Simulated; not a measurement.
Gas-phase electronic energies from the program, PBE0-D4/def2-TZVP geometries. CBS: MP2 limit from def2 TZ/QZ plus the TZ coupled-cluster correction, frozen cores. DFT in def2-TZVPP. B3LYP here is the variant with VWN-RPA as its local correlation; programs differ in this. Each species was taken in one conformer, which may not be the lowest.

Reaction (ligand exchange at a B–S bond): `CBSCF` + `CCO` → `CBOCC` + `FCS`

`CBSCF`:

Z-matrix (Å, degrees):
```
C
B 1 1.557
H 1 1.097 2 109.0
H 1 1.096 2 109.9 3 115.0
H 1 1.091 2 115.2 3 -121.9
S 2 1.779 1 120.3 3 120.6
H 2 1.197 1 122.1 3 -59.9
C 6 1.804 2 103.2 1 -178.2
F 8 1.371 6 111.3 2 91.8
H 8 1.092 6 108.0 2 -149.5
H 8 1.090 6 109.4 2 -28.5
```

`CCO`:

Cartesian coordinates in Å:
```
C -0.766 -0.423 0.259
C 0.639 -0.093 -0.194
O 0.745 1.198 -0.758
H -0.820 -1.446 0.643
H -1.471 -0.327 -0.570
H -1.089 0.248 1.061
H 0.954 -0.782 -0.981
H 1.344 -0.213 0.640
H 0.464 1.838 -0.099
```

`CBOCC`:

Z-matrix (Å, degrees):
```
C
B 1 1.561
H 1 1.091 2 113.4
H 1 1.096 2 110.2 3 -122.1
H 1 1.096 2 110.2 3 122.1
O 2 1.347 1 119.7 3 -0.2
H 2 1.208 1 121.9 3 179.8
C 6 1.418 2 122.3 1 179.2
C 8 1.509 6 110.3 2 -113.6
H 8 1.096 6 109.7 2 8.9
H 8 1.094 6 107.2 2 126.1
H 9 1.092 8 110.6 6 -56.8
H 9 1.092 8 110.8 6 63.4
H 9 1.093 8 110.2 6 -176.7
```

`FCS`:

```xyz
6

F     0.450   -0.865   -1.178
C    -0.104   -0.463    0.015
S    -0.592    1.258    0.016
H     0.618   -0.660    0.808
H    -1.015   -1.039    0.185
H     0.642    1.769    0.154
```

Question: Is it downhill or uphill in electronic energy at CCSD(T)/CBS, and by how much? (Best estimate.)

Answer: The calculation gave: Downhill: ΔE = -55.1 kJ/mol.

Question: What do these levels give: r2SCAN-D4, ωB97X-V, ωB97M-V, PBE, PBE0, B3LYP, HF/def2-TZVPP, MP2/def2-TZVPP, SCS-MP2/def2-TZVPP, CCSD/def2-TZVPP, CCSD(T)/def2-TZVPP, MP2/CBS(def2)? (Best estimate.)

Answer: The calculation gave: r2SCAN-D4 -52.8, ωB97X-V -57.4, ωB97M-V -58.2, PBE -49.6, PBE0 -50.7, B3LYP -61.2, HF/def2-TZVPP -67.9, MP2/def2-TZVPP -53.8, SCS-MP2/def2-TZVPP -58.2, CCSD/def2-TZVPP -59.5, CCSD(T)/def2-TZVPP -57.1, MP2/CBS(def2) -51.8 kJ/mol.

Largest T1 diagnostic among the species: 0.013.

In def2-TZVPP, CCSD(T) changes the Hartree–Fock value by +10.8 kJ/mol (the triples alone add +2.4 kJ/mol) and MP2 changes it by +14.1 kJ/mol.

Wall-clock times of runs on species here (6 to 14 atoms): PBE0-D4/def2-TZVPP single point (4 runs), 1.4 to 4.7 s each; r2SCAN-D4/def2-TZVPP single point (4 runs), 2.8 to 8 s each; wB97X-V/def2-TZVPP single point (4 runs), 3.9 to 13 s each; wB97M-V/def2-TZVPP single point (4 runs), 5.5 to 19 s each; PBE0-D4/def2-TZVP vibrational analysis (3 runs), 38 s to 5 min each; CCSD(T)/def2-TZVPP single point (4 runs), 14 s to 6.3 min each. They ran on 2 to 4 threads of Arm Neoverse V1 (where recorded). Some hosts were shared, so the times are rough. The program was a development build.
